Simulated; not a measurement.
Fractional charge and spin in the 7s shell of curium: the spin-up occupation runs from 0 to 1 and the spin-down occupation from 0 to 1; the fullest corner is Cm+, [Rn] 5f(up 3.5, down 3.5) 7s(up 1, down 1). All-electron calculation, scalar-relativistic Kohn-Sham, r2SCAN, spin-polarised, spherical densities, finite nucleus; meta-GGA in the generalised Kohn-Sham scheme; Fermi nuclear charge, rms radius of each element as measured or else 0.836 A^(1/3) + 0.57 fm. Program: a radial shooting solver on a logarithmic mesh with Libxc functionals. Energy (eV) above the fullest corner. The planes named below are the two flat planes that join the four corners, with an edge along up + down = one added electron.

down \ up       0    0.25     0.5    0.75       1
0          32.703  27.312  22.215  17.433  12.986
0.25       27.312  22.354  17.688  13.331   9.305
0.5        22.215  17.688  13.448   9.514   5.903
0.75       17.433  13.331   9.514   5.997   2.797
1          12.986   9.305   5.903   2.797   0.000

Corners above the fullest one (they belong to Cm2+ and the next ion): (up 1, down 0) 12.986 eV, (up 0, down 1) 12.986 eV, (up 0, down 0) 32.703 eV. With half an added electron in each spin the energy lies 0.462 eV from the planes, and with half an added electron in spin up alone -0.629 eV. The planes are only a guide here: the flat-plane condition holds for ground states with one frontier orbital, while other shells are open and held unpolarised.

Cost: 15 timed runs behind this needed 0.3 to 0.32 s of wall time each (median 0.3 s), on one thread (processor not recorded).
